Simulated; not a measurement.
The mean radii <r> (bohr) of the occupied orbitals of an atom or ion are listed with their occupations. Calculated with a radial shooting solver on a logarithmic mesh with Libxc functionals: scalar-relativistic Kohn-Sham, r2SCAN, spin-polarised, spherical densities, finite nucleus; meta-GGA in the generalised Kohn-Sham scheme; Fermi nuclear charge, rms radius of each element as measured or else 0.836 A^(1/3) + 0.57 fm.

orbital  occ.      <r>
1s down     1  0.01301
1s up       1  0.01301
2s up       1  0.05456
2s down     1  0.05456
2p up       3  0.05129
2p down     3  0.05129
3s up       1   0.1405
3s down     1   0.1405
3p up       3   0.1454
3p down     3   0.1454
3d up       5   0.1325
3d down     5   0.1324
4s up       1   0.3000
4s down     1   0.3001
4p up       3   0.3219
4p down     3   0.3220
4d up       5   0.3295
4d down     5   0.3297
4f up       7   0.3152
4f down     6   0.3155

Name the element and its charge. Open shells, if any, are filled with parallel spins first.

Answer. Z = 95, americium, charge +36: Am36+ in [Kr] 4d10 4f13. The 1s radius gives Z: for a bare nucleus <r> = (2 gamma + 1)/(2Z) with gamma = sqrt(1 - (Z/c)^2), 0.01285 bohr for Z = 95, and screening makes it slightly larger (0.01301 here). The occupations add up to 59, and the charge is Z minus that.

Timing: the run behind this took 0.2 s of wall time on one thread (processor not recorded).
